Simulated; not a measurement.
Two structures of CH₅F₂Si, doublet, reached by relaxing down either side of one saddle point (PBE0-D4/def2-TZVP). Energies are electronic, without zero-point energy. Computed with an electronic-structure code (basis: def2-TZVPP and def2-QZVPP); correlated methods freeze the cores; orbitals are unrestricted. Extrapolation: Hartree–Fock as exp(−7.88 √X), correlation as X^−2.97. First:

```xyz
9
angstrom
H -1.6632 0.1059 -0.2962
C -1.2788 -0.0488 -1.3081
F -0.2393 -0.9141 -1.2484
F -0.8284 1.1298 -1.7898
Si 1.1927 -0.0568 1.6816
H -2.0277 -0.4497 -1.9963
H 1.2244 1.0916 0.7402
H 1.6379 0.3492 3.0409
H 1.9825 -1.2072 1.1759
```

Second:

```
9
angstrom
H -0.4083 -0.0316 1.5212
C -1.5176 -0.1294 -1.6470
F -0.3742 -0.7911 -1.5965
F -1.3271 1.1676 -1.4918
Si 1.0730 0.0291 1.4431
H -2.1481 -0.3927 -2.4966
H 1.4796 1.0667 0.4632
H 1.6192 0.3734 2.7813
H 1.6035 -1.2920 1.0229
```

Q: Which bonds change from the first to the second?

A: CH₂F₂ ([F][CH2][F]) + SiH₃ → CHF₂ ([F][CH][F]) + SiH₄; bonds formed: H1–Si5; bonds broken: H1–C2.

Q: Give the saddle point's structure and its height above each. (An estimate is asked for; the value comes from the calculation.)

A: By the calculation: 23.12 kcal/mol above the first and 10.59 kcal/mol above the second (CCSD(T) at an estimated basis limit (MP2 extrapolated from triple and quadruple zeta, plus CCSD(T) − MP2 in triple zeta)).
```
9
angstrom
H -0.1470 -0.0606 0.0341
C -1.1167 -0.0297 -1.1968
F -0.5055 -0.7443 -2.1371
F -1.1796 1.2487 -1.5569
Si 1.0035 -0.0064 1.1879
H -2.0951 -0.4375 -0.9324
H 2.1215 0.8519 0.7178
H 0.4208 0.5612 2.4327
H 1.4985 -1.3834 1.4506
```

No T1 diagnostic of these runs exceeds 0.016. ⟨S²⟩ of the unrestricted Hartree–Fock references: 0.75 to 0.78 (a pure state has 0.75).

Radical steps of this kind take place in plasma deposition and etching.

Labels in which every atom is bracketed show which atoms are joined, not bond orders.

For scale, one of the runs: CCSD(T)/def2-TZVPP, 205 basis functions, launched by `dft run in.yaml --threads 8 --pin off --events-out ev --progress --plain --max-ram 19148MiB`. Hardware: 8 CPU threads of an Intel Xeon 6975P-C, shared host. Wall time 32 s; peak host memory 7.8 GiB.
